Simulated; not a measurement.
Reactions of CH₆BNO, SMILES `CNBO`.

Gas-phase electronic energies from the program, PBE0-D4/def2-TZVP geometries. CCSD(T)/CBS adds triple-zeta CCSD(T) − MP2 to the extrapolated MP2 energy (def2 sets, frozen cores). This one scheme is used for every species, atoms too. Open shells (•) are unrestricted, without spin–orbit coupling. Spin–orbit coupling would lower the free atoms: a little for B, C, O. def2 core potentials past Kr. For As, Te outer-core shells are correlated without core-valence functions, so the limit isn't a true one: a few kJ/mol of doubt a bond, and 10 to 20 or more in all where bonds break to atoms. Scalar relativity is left out up to krypton. One conformer a species, not always the lowest.

Order these by ΔE at CCSD(T)/CBS, lowest first. (Best estimate.)
A. `CNBO` + `[SiH3]N[AsH2]` → `C[AsH]N[SiH3]` + `NBO`
B. `CNBO` → B• + C• + 6 H• + N• + O•
C. `CNBO` + `OCS` → `OBSCO` + CH₃NH₂
D. `CNBO` + H₂O → `OBO` + CH₃NH₂
E. `CNBO` → `[CH2]` (triplet) + `NBO`
F. `CNBO` + H₂ → `BNC` + H₂O
G. `CNBO` + `BN` → `BNBNC` + H₂O
H. `CNBO` + H₂Te → `OB[TeH]` + CH₃NH₂

A (-60.0 kJ/mol), D (-11.9 kJ/mol), C (+37.7 kJ/mol), G (+47.6 kJ/mol), H (+71.6 kJ/mol), F (+87.2 kJ/mol), E (+399.8 kJ/mol), B (+3902.2 kJ/mol).

Largest T1 diagnostic: 0.014, for B•.

Wall-clock times of runs on species here (2 to 13 atoms): PBE0-D4/def2-TZVP relaxation (16 runs), 0.15 to 80 s each; PBE0-D4/def2-TZVP vibrational analysis (14 runs), 0.15 s to 3.5 min each. They ran on 2 to 4 threads of various AMD EPYC, Arm Neoverse and Intel Xeon processors (where recorded). Some hosts were shared, so the times are rough. The program was a development build.
